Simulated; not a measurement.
Reactions of `B[SiH](Br)N=C`.

Program: an electronic-structure code. Geometries: PBE0-D4/def2-TZVP. ΔE: electronic, gas phase. CBS: MP2 limit from def2 TZ/QZ plus the TZ coupled-cluster correction, frozen cores. This one scheme is used for every species, atoms too. DFT in def2-TZVPP. No spin–orbit coupling; open shells (•) take unrestricted orbitals. Spin–orbit coupling would lower the free atoms: a little for B, C, Si; clearly for Br. Bonds to Br are less sure, by a few kJ/mol each and by 10 to 20 or more in all where they break to atoms, as the def2 sets lack core-valence functions. Scalar relativity is left out up to krypton. One conformer a species, not always the lowest. Close contacts that the SMILES don't draw, and that count in the energies: Br···B 2.40 Å in `B[SiH](Br)N=C`; Br···B 2.50 Å in `B[SiH](Cl)Br`.

```tsv
reaction	MP2/CBS(def2) (kcal/mol)	B2PLYP (kcal/mol)	r2SCAN-D4 (kcal/mol)
`B[SiH](Br)N=C` + `OCO[SiH3]` → `BOCO[SiH3]` + `C=N[SiH2]Br`	-38.1	-38.9	-34.2
`B[SiH](Br)N=C` + H₂ → `B[SiH2]N=C` + HBr	26.3	20.8	25.8
`B[SiH](Br)N=C` + H₂O → `C=N[SiH](O)Br` + BH₃	-28.3	-29.1	-24.6
`B[SiH](Br)N=C` → B• + Br• + C• + 5 H• + N• + Si•	841.7	820.1	833.8
`B[SiH](Br)N=C` + `[SiH3]N[SiH3]` → `BN([SiH3])[SiH3]` + `C=N[SiH2]Br`	-33.3	-32.9	-29.0
`B[SiH](Br)N=C` + `C[SiH](O)F` → `BO[SiH](C)F` + `C=N[SiH2]Br`	-35.2	-36.4	-31.6
`B[SiH](Br)N=C` + H₂ → `C=N[SiH2]Br` + BH₃	-5.0	-7.0	-0.7
`B[SiH](Br)N=C` + `CNBN` → `BNBNC` + `C=N[SiH2]Br`	-31.7	-31.9	-27.7
`B[SiH](Br)N=C` + `C=C=CN` → `BNC=C=C` + `C=N[SiH2]Br`	-40.0	-40.5	-36.1
`B[SiH](Br)N=C` + HCl → `B[SiH](Cl)Br` + `C=N`	-10.5	-10.3	-10.1
```

Q: Give the CCSD(T)/CBS values in the same order. (Best estimate.)

A: the program gave: -37.6, 22.5, -27.3, 827.3, -32.6, -34.9, -5.5, -31.5, -39.3, -10.6 kcal/mol.

Largest T1 diagnostic: 0.014, for B•.

Wall times of runs on species here (2 to 13 atoms): PBE0-D4/def2-TZVPP single point (21 runs), 0.05 to 4.5 s each; PBE0-D4/def2-TZVP vibrational analysis (19 runs), 0.15 s to 3.5 min each. They ran on 2 to 4 threads of various AMD EPYC, Arm Neoverse and Intel Xeon processors (where recorded). Some hosts were shared with other jobs. The program was a development build.
